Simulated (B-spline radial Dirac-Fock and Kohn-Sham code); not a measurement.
**Magnetic form factor of the 5f shell of U**

System: atomic uranium, [Rn] 5f5 6d1 (not the ground configuration).

Calculated with an atomic code on a B-spline grid, using configuration-average Dirac-Fock orbitals. ⟨j_K⟩ is the integral of the 5f radial density with the spherical Bessel function j_K(4πsr), s = sin θ/λ.

```tsv
s (Å⁻¹)	⟨j0⟩	⟨j2⟩	⟨j4⟩	⟨j6⟩
0	1.0000	0.0000	0.0000	0.0000
0.07	0.8373	0.0577	0.0046	0.0006
0.09	0.7633	0.0801	0.0086	0.0014
0.11	0.6883	0.1007	0.0133	0.0027
0.14	0.5790	0.1275	0.0211	0.0050
0.17	0.4775	0.1486	0.0293	0.0076
0.21	0.3580	0.1675	0.0407	0.0116
0.26	0.2367	0.1776	0.0542	0.0172
0.32	0.1302	0.1738	0.0680	0.0242
0.39	0.0510	0.1547	0.0794	0.0324
0.48	0.0000	0.1196	0.0856	0.0415
0.59	-0.0173	0.0761	0.0821	0.0491
0.73	-0.0099	0.0341	0.0670	0.0522
0.9	0.0055	0.0068	0.0438	0.0478
1.1	0.0146	-0.0028	0.0213	0.0364
1.36	0.0135	-0.0003	0.0049	0.0207
```

Radial moments of the shell: ⟨r²⟩ = 6.050, ⟨r⁴⟩ = 225.0, ⟨r⁶⟩ = 26390 in powers of bohr.
